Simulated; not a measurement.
A geometry optimisation was started from the structure below. Si(Me)Cl3 (intended: SMILES C[Si](Cl)(Cl)Cl), torsions set: H6-C1-Si2-Cl3 = 120 deg.

```xyz
8

C     -1.0420    -0.1922     0.0394
Si     0.8235     0.1500    -0.0328
Cl     1.3401     0.8029    -1.8763
Cl     1.3108     1.5666     1.3267
Cl     1.8596    -1.5376     0.3802
H     -1.2484    -1.2318     0.2855
H     -1.5264     0.4237     0.7918
H     -1.5171     0.0185    -0.9144
```
Charge 0, spin multiplicity 1.

Task: What does the optimisation end at, by PBE0/def2-TZVP, restricted?

Result: After 33 energy evaluations the energy has fallen by 2.51 kcal/mol and the intended bonds are there. The end point (C3v): minimum. The set torsions now read 60°.

Final geometry:
```xyz
8

C     -1.0326    -0.1907     0.0384
Si     0.7774     0.1435    -0.0289
Cl     1.3958     0.3728    -1.9592
Cl     1.2332     1.8482     0.9944
Cl     1.8253    -1.3983     0.7992
H     -1.2642    -1.1057    -0.5105
H     -1.3521    -0.3094     1.0757
H     -1.5826     0.6397    -0.4090
```

Bonds are judged by distance (1.2 times the sum of covalent radii, 1.32 for bridging hydrogen, 1.5 where pieces are held stiffly; atoms across a flat four-ring of two O, N, S or halogen bridges, and doubly bridged s-block atoms, are not joined).
